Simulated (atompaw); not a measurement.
# Plane-wave convergence, PAW (atompaw) potential for platinum

| Item | Value |
| --- | --- |
| Element | Pt |
| Generator | atompaw 4.2.0.5 |
| Type | PAW |
| Functional | LDA (PW92) |
| Relativity | scalar-relativistic |
| Frozen core | [Xe] |
| Valence charge | 24 |
| Reference configuration | 4f14 5d9 6s1 6p0 |
| Partial waves | 6s (bound): rc 2.30 bohr; 6s channel at 0.95 Ry: rc 2.30 bohr; 6p (bound, empty): rc 3.00 bohr; 6p channel at 0.55 Ry: rc 3.00 bohr; 5d (bound): rc 3.00 bohr; 5d channel at -0.15 Ry: rc 2.35 bohr; 4f (bound): rc 0.85 bohr; 4f channel at -4.5 Ry: rc 0.85 bohr |
| Local potential | troulliermartins scheme with l = 4 at 0 Ry, radius 2.50 bohr |
| Core correction | smooth core density matched at 2.55 bohr |
| Augmentation charge | sinc compensation charge, radius 2.95 bohr; PAW radius 3.00 bohr; waves and projectors: custom polynom vanderbiltortho |

The pseudo-atom Hamiltonian at the reference potential is diagonalised in spherical Bessel functions j_l(qr) that vanish at 20 bohr, with q² up to the cutoff. All-electron valence levels (Ry): 6s -0.4382, 6p -0.0703, 5d -0.4686, 4f -5.1819.

Problem. How do the lowest levels (Ry) of each channel move with the cutoff, and are there ghosts?

Solution.

| cutoff (Ry) | s #1 | s #2 | s #3 | p #1 | p #2 | p #3 | d #1 | f #1 | Σ f·Δε (mRy) |
| --- | --- | --- | --- | --- | --- | --- | --- | --- | --- |
| 8 | -2.8170 | -0.4304 | 0.0129 | -0.0703 | 0.0560 | 0.1779 | -0.4629 | 0.1150 | 74205.6 |
| 15 | -7.9596 | -0.4379 | 0.0125 | -0.8727 | -0.0703 | 0.0560 | -0.4681 | 0.1150 | 74151.7 |
| 25 | -8.1511 | -0.4382 | 0.0125 | -1.2021 | -0.0703 | 0.0560 | -0.4685 | 0.1150 | 74147.5 |
| 35 | -8.2234 | -0.4382 | 0.0125 | -1.2040 | -0.0703 | 0.0560 | -0.4686 | 0.1150 | 74147.2 |
| 50 | -8.2292 | -0.4382 | 0.0125 | -1.2060 | -0.0703 | 0.0560 | -0.4686 | 0.0295 | 72950.5 |
| 70 | -8.2295 | -0.4382 | 0.0125 | -1.2060 | -0.0703 | 0.0560 | -0.4686 | -1.7258 | 48375.5 |
| 100 | -8.2296 | -0.4382 | 0.0125 | -1.2060 | -0.0703 | 0.0560 | -0.4686 | -4.3160 | 12112.8 |
| 140 | -8.2296 | -0.4382 | 0.0125 | -1.2060 | -0.0703 | 0.0560 | -0.4686 | -5.1032 | 1092.4 |
| 180 | -8.2296 | -0.4382 | 0.0125 | -1.2060 | -0.0703 | 0.0560 | -0.4686 | -5.1621 | 268.0 |
| 260 | -8.2296 | -0.4382 | 0.0125 | -1.2060 | -0.0703 | 0.0560 | -0.4686 | -5.1778 | 47.6 |
| 400 | -8.2296 | -0.4382 | 0.0125 | -1.2060 | -0.0703 | 0.0560 | -0.4686 | -5.1812 | 0.0 |

Result: ghost states, extra bound levels that the all-electron valence spectrum of the same l lacks: s at -112.0 eV, p at -16.4 eV (a true bound ghost makes a file unfit for plane-wave use); 10 mRy is reached at over 300 Ry and 1 mRy at over 300 Ry.

The atompaw run behind this took 12 s of wall time on one thread (processor not recorded).
